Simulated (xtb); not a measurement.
xtb input (GFN2-xTB):

```bash
xtb mol.xyz --gfn 2 --ohess tight --chrg 0 --uhf 1
```
mol.xyz:
```
3

Sc     0.65670399     0.31715999     0.23263987
F     -0.57528257     0.88305026    -1.06623358
F     -0.16550527    -1.22431266     0.84052603
```

Output:

```
-----------------------------------------------------------
     |                   =====================                   |
     |                           x T B                           |
     |                   =====================                   |
     |                         S. Grimme                         |
     |          Mulliken Center for Theoretical Chemistry        |
     |                    University of Bonn                     |
      -----------------------------------------------------------

   xtb is free software: you can redistribute it and/or modify it under
   the terms of the GNU Lesser General Public License as published by
   the Free Software Foundation, either version 3 of the License, or
   (at your option) any later version.

   xtb is distributed in the hope that it will be useful,
   but WITHOUT ANY WARRANTY; without even the implied warranty of
   MERCHANTABILITY or FITNESS FOR A PARTICULAR PURPOSE.  See the
   GNU Lesser General Public License for more details.

   Cite this work as:
   * C. Bannwarth, E. Caldeweyher, S. Ehlert, A. Hansen, P. Pracht,
     J. Seibert, S. Spicher, S. Grimme, WIREs Comput. Mol. Sci., 2020, 11,
     e01493. DOI: 10.1002/wcms.1493

   for GFN2-xTB:
   * C. Bannwarth, S. Ehlert and S. Grimme., J. Chem. Theory Comput., 2019,
     15, 1652-1671. DOI: 10.1021/acs.jctc.8b01176
   for GFN1-xTB:
   * S. Grimme, C. Bannwarth, P. Shushkov, J. Chem. Theory Comput., 2017,
     13, 1989-2009. DOI: 10.1021/acs.jctc.7b00118
   for GFN0-xTB:
   * P. Pracht, E. Caldeweyher, S. Ehlert, S. Grimme, ChemRxiv, 2019, preprint.
     DOI: 10.26434/chemrxiv.8326202.v1
   for GFN-FF:
   * S. Spicher and S. Grimme, Angew. Chem. Int. Ed., 2020, 59, 15665-15673.
     DOI: 10.1002/anie.202004239

   for ALPB and GBSA implicit solvation:
   * S. Ehlert, M. Stahn, S. Spicher, S. Grimme, J. Chem. Theory Comput.,
     2021, 17, 4250-4261. DOI: 10.1021/acs.jctc.1c00471

   for ddCOSMO and CPCM-X implicit solvation:
   * M. Stahn, S. Ehlert, S. Grimme, J. Phys. Chem. A,
     2023, XX, XXXX-XXXX. DOI: 10.1021/acs.jpca.3c04382

   for DFT-D4:
   * E. Caldeweyher, C. Bannwarth and S. Grimme, J. Chem. Phys., 2017,
     147, 034112. DOI: 10.1063/1.4993215
   * E. Caldeweyher, S. Ehlert, A. Hansen, H. Neugebauer, S. Spicher,
     C. Bannwarth and S. Grimme, J. Chem. Phys., 2019, 150, 154122.
     DOI: 10.1063/1.5090222
   * E. Caldeweyher, J.-M. Mewes, S. Ehlert and S. Grimme, Phys. Chem. Chem. Phys.
     2020, 22, 8499-8512. DOI: 10.1039/D0CP00502A

   for sTDA-xTB:
   * S. Grimme and C. Bannwarth, J. Chem. Phys., 2016, 145, 054103.
     DOI: 10.1063/1.4959605

   in the mass-spec context:
   * V. Asgeirsson, C. Bauer and S. Grimme, Chem. Sci., 2017, 8, 4879.
[...]
It seems to be the C2v point group
     1  21 Sc   1.958 --     2 F    0.979     3 F    0.979
     2   9 F    1.035 --     1 Sc   0.979
     3   9 F    1.035 --     1 Sc   0.979
 ---------------------------------------------------------------------------

Topologies differ in total number of bonds
Writing topology from bond orders to xtbtopo.mol

molecular dipole:
                 x           y           z       tot (Debye)
 q only:        1.557       0.757       0.510
   full:        1.178       0.573       0.385       3.470
molecular quadrupole (traceless):
                xx          xy          yy          xz          yz          zz
 q only:        3.319       1.510      -2.004      -0.314       4.332      -1.315
  q+dip:        2.512       0.686      -1.746      -0.972       4.323      -0.766
   full:        1.300      -1.072      -1.629      -2.803       5.555       0.329

           -------------------------------------------------
          |                Geometry Summary                 |
           -------------------------------------------------

      molecular mass/u    :       82.9527146
   center of mass at/Å    :        0.1875591       0.0968595       0.0729014
  moments of inertia/u·Å² :        0.2955610E+02   0.7476834E+02   0.1043244E+03
rotational constants/cm⁻¹ :        0.5703605E+00   0.2254648E+00   0.1615885E+00

           -------------------------------------------------
          |               Frequency Printout                |
           -------------------------------------------------
 projected vibrational frequencies (cm⁻¹)
eigval :       -0.00    -0.00     0.00     0.00     0.00     0.00
eigval :      138.61   401.51   430.78
 reduced masses (amu)
   1: 34.74   2: 21.68   3: 40.72   4: 23.70   5: 30.70   6: 19.90   7: 25.79   8: 24.09
   9: 27.52
 IR intensities (km·mol⁻¹)
   1:  6.29   2:  4.15   3:  6.51   4:  2.44   5:  0.55   6:  2.14   7: 19.19   8:  2.65
   9: 41.92
 Raman intensities (Ä⁴*amu⁻¹)
   1:  0.00   2:  0.00   3:  0.00   4:  0.00   5:  0.00   6:  0.00   7:  0.00   8:  0.00
   9:  0.00
 output can be read by thermo (or use thermo option).
 writing <g98.out> molden fake output.
 recommended (thermochemical) frequency scaling factor: 1.0
           -------------------------------------------------
          |             Thermodynamic Functions             |
           -------------------------------------------------

c2v symmetry found (for desy threshold:  0.10E+00) used in thermo

          ...................................................
          :                      SETUP                      :
          :.................................................:
          :  # frequencies                           3      :
          :  # imaginary freq.                       0      :
          :  linear?                             false      :
          :  only rotor calc.                    false      :
          :  symmetry                              c2v      :
          :  rotational number                       2      :
          :  scaling factor                  1.0000000      :
          :  rotor cutoff                   50.0000000 cm⁻¹ :
          :  imag. cutoff                  -20.0000000 cm⁻¹ :
          :.................................................:

    mode    ω/cm⁻¹     T·S(HO)/kcal·mol⁻¹    T·S(FR)/kcal·mol⁻¹   T·S(vib)
   ------------------------------------------------------------------------
       1    138.61    -0.84165 ( 98.34%)    -0.75396 (  1.66%)    -0.84019
   ------------------------------------------------------------------------

   temp. (K)  partition function   enthalpy   heat capacity  entropy
                                   cal/mol     cal/K/mol   cal/K/mol   J/K/mol
 298.15  VIB   2.74                  785.559      4.769      4.632
         ROT  0.183E+05              888.752      2.981     22.489
         INT  0.502E+05             1674.311      7.750     27.121
         TR   0.731E+27             1481.254      4.968     39.143
         TOT                        3155.5652    12.7185    66.2642   277.2493

       T/K    H(0)-H(T)+PV         H(T)/Eh          T*S/Eh         G(T)/Eh
Note: The following floating-point exceptions are signalling: IEEE_DENORMAL
normal termination of xtb
   ------------------------------------------------------------------------
    298.15    0.502871E-02    0.724059E-02    0.314842E-01   -0.242436E-01
   ------------------------------------------------------------------------

         :::::::::::::::::::::::::::::::::::::::::::::::::::::
         ::                  THERMODYNAMIC                  ::
         :::::::::::::::::::::::::::::::::::::::::::::::::::::
         :: total free energy         -10.591988307371 Eh   ::
         ::.................................................::
         :: total energy              -10.567744660365 Eh   ::
         :: zero point energy           0.002211881111 Eh   ::
         :: G(RRHO) w/o ZPVE           -0.026455528117 Eh   ::
         :: G(RRHO) contrib.           -0.024243647006 Eh   ::
         :::::::::::::::::::::::::::::::::::::::::::::::::::::

optimized geometry written to: xtbopt.xyz

           -------------------------------------------------
          | TOTAL ENERGY              -10.567744660365 Eh   |
          | TOTAL ENTHALPY            -10.560504065993 Eh   |
          | TOTAL FREE ENERGY         -10.591988307371 Eh   |
          | GRADIENT NORM               0.000189269651 Eh/α |
          | HOMO-LUMO GAP               1.310645138571 eV   |
           -------------------------------------------------

------------------------------------------------------------------------
------------------------------------------------------------------------
 total:
 SCF:
 ANC optimizer:
 analytical hessian:
```
